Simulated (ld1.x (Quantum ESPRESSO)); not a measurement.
# Cutoff test, Hf (Z = 72), PAW

| Quantity | Value |
| --- | --- |
| Element | Hf (Z = 72) |
| Generator | ld1.x (Quantum ESPRESSO) 7.5 |
| Type | PAW |
| Functional | PBE |
| Relativity | scalar-relativistic |
| Frozen core | [Kr] 4d10 4f14 |
| Valence charge | 12 |
| Reference configuration | 5s2 5p6 5d2 6s0.5 6p0 (charge +1.5) |
| Partial waves | 5s (bound): rcut 1.55, rcutus 1.70 bohr; 6s (bound): rcut 1.55, rcutus 1.70 bohr; 5p (bound): rcut 1.85, rcutus 2.55 bohr; 6p (bound, empty): rcut 1.85, rcutus 2.55 bohr; 5d (bound): rcut 1.65, rcutus 2.30 bohr; 5d channel at 0.45 Ry: rcut 1.65, rcutus 2.30 bohr |
| Local potential | all-electron potential smoothed inside 2.55 bohr (lloc = -1) |
| Core correction | Bessel-smoothed model core inside 1.25 bohr |
| Augmentation charge | PSQ, inside the norm-conserving radii |

The pseudo-atom Hamiltonian at the reference potential is diagonalised in spherical Bessel functions j_l(qr) that vanish at 20 bohr, with q² up to the cutoff. All-electron valence levels (Ry): 5s -5.7238, 6s -1.0406, 5p -3.4132, 6p -0.6697, 5d -0.9440.

Task: How do the lowest levels (Ry) of each channel move with the cutoff, and are there ghosts?

Result:

```
cutoff (Ry)     s #1     s #2     s #3     p #1     p #2     d #1     f #1     f #2  Σ f·Δε (mRy)
          8  -5.5316  -0.9818  -0.3526  -3.3688  -0.6688  -0.8335  -0.1836  -0.0773         902.3
         10  -5.6307  -1.0035  -0.3587  -3.4055  -0.6698  -0.8873  -0.1837  -0.0774         365.2
         12  -5.6840  -1.0178  -0.3627  -3.4123  -0.6698  -0.9198  -0.1838  -0.0774         145.8
         15  -5.7095  -1.0271  -0.3652  -3.4128  -0.6699  -0.9360  -0.1838  -0.0774          54.8
         18  -5.7218  -1.0351  -0.3674  -3.4130  -0.6699  -0.9434  -0.1838  -0.0774          10.4
         21  -5.7232  -1.0379  -0.3682  -3.4131  -0.6700  -0.9440  -0.1838  -0.0774           3.8
         25  -5.7233  -1.0395  -0.3686  -3.4132  -0.6700  -0.9440  -0.1838  -0.0774           2.4
         30  -5.7234  -1.0406  -0.3690  -3.4132  -0.6700  -0.9441  -0.1838  -0.0774           1.4
         35  -5.7236  -1.0410  -0.3691  -3.4132  -0.6700  -0.9443  -0.1838  -0.0774           0.6
         40  -5.7237  -1.0410  -0.3691  -3.4132  -0.6700  -0.9443  -0.1838  -0.0774           0.3
         45  -5.7237  -1.0410  -0.3691  -3.4132  -0.6700  -0.9443  -0.1838  -0.0774           0.2
        400  -5.7238  -1.0411  -0.3691  -3.4132  -0.6700  -0.9443  -0.1838  -0.0774           0.0
```

Result: no extra level below or beside the all-electron valence levels (s, p, d, f tested); 10 mRy is reached at 21 Ry and 1 mRy at 35 Ry.

Test run stopped at test 3 of 7 (negative rho).

Cost: the run behind this took 2.9 s (wall time) on one thread (processor not recorded).
